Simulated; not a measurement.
## Cost against result

The pair of CH$_{2}$O (SMILES C=O, atoms 1–4) and SiH$_{3}$Cl (SMILES [SiH3]Cl, atoms 5–9), both closed shells, in one local arrangement (a lower one may exist), relaxed at PBE0-D4/def2-TZVP:

```
9
angstrom
C -0.1786 0.4707 -2.0892
O 0.4923 0.8596 -1.1765
H -0.0721 0.8928 -3.1075
H -0.9333 -0.3270 -1.9577
Si 0.2365 -0.2956 1.7131
Cl -1.1928 -1.4230 0.7390
H 1.5592 -0.5625 1.1120
H 0.2262 -0.7468 3.1267
H -0.1376 1.1317 1.6404
```

Interaction energies are counterpoise-corrected; the time is that of the whole pair.

Basis: as named in each row; cores frozen in the correlated methods. B3LYP uses VWN-RPA correlation. Extrapolation: Hartree–Fock as exp(−7.88 √X), correlation as X^−2.97.

Times are rough, for one single point on 4 threads of a shared host (AMD EPYC 9R45).

The estimate by CCSD(T) at an estimated basis limit (MP2 extrapolated from triple and quadruple zeta, plus CCSD(T) − MP2 in triple zeta) is -3.39 kcal/mol.

```
   method        basis  time (s)  interaction energy (kcal/mol)  method less estimate
       HF       STO-3G   under 1                          -0.06                  3.34
   PBE-D4       STO-3G   under 1                          -1.69                  1.71
    SPW92     def2-SVP   under 1                          -4.72                 -1.33
 B3LYP-D4        6-31G   under 1                          -3.98                 -0.59
   PBE-D4     def2-SVP   under 1                          -3.15                  0.24
  PBE0-D4     def2-SVP   under 1                          -3.38                  0.02
   PBE-D4  def2-TZVPPD   under 1                          -3.35                  0.05
  CCSD(T)     def2-SVP   under 1                          -1.50                  1.89
revPBE-D4  def2-TZVPPD   under 1                          -3.02                  0.38
  BLYP-D4  def2-TZVPPD   under 1                          -3.16                  0.24
  wB97M-V     def2-SVP         1                          -3.42                 -0.03
  PBE0-D4  def2-TZVPPD         1                          -3.37                  0.02
 B3LYP-D4  def2-TZVPPD         1                          -3.42                 -0.02
 HSE06-D4  def2-TZVPPD         1                          -3.33                  0.06
r2SCAN-D4  def2-TZVPPD         1                          -3.31                  0.09
   B2PLYP  def2-TZVPPD         2                          -2.05                  1.34
  wB97X-V  def2-TZVPPD         3                          -3.47                 -0.07
  wB97M-V  def2-TZVPPD         3                          -3.55                 -0.16
   B97M-V  def2-TZVPPD         3                          -3.40                  0.00
      MP2  def2-QZVPPD         7                          -3.33                  0.06
  CCSD(T)  def2-TZVPPD        36                          -2.90                  0.50
```

T1 diagnostic: at most 0.017.
